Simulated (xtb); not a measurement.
C2H3O2, charge -1, singlet, at a GFN2-xTB geometry.

Input for xtb:
```
$ xtb mol.xyz --gfn 0 --chrg -1 --alpb chcl3 --json

# file mol.xyz
7

C     -1.15412904    -0.13368505    -0.00475851
O     -0.72670803    -1.11946687     0.60148897
O      0.00963198     0.80173294    -0.46742437
C      1.28691312     0.41218812    -0.14832584
H      1.79443639     1.15884469     0.49102832
H      1.24026991    -0.54555805     0.40753573
H      1.90519756     0.25756633    -1.05257476
```

**Question.** What does this run give for the partial charges in atom order, total energy?

**Answer.** 
The partial charges in atom order comes out as C1 0.20, O2 -0.75, O3 -0.48, C4 0.01, H5 -0.03, H6 0.08, H7 -0.03 and the total energy comes out as -13.8895 Eh.
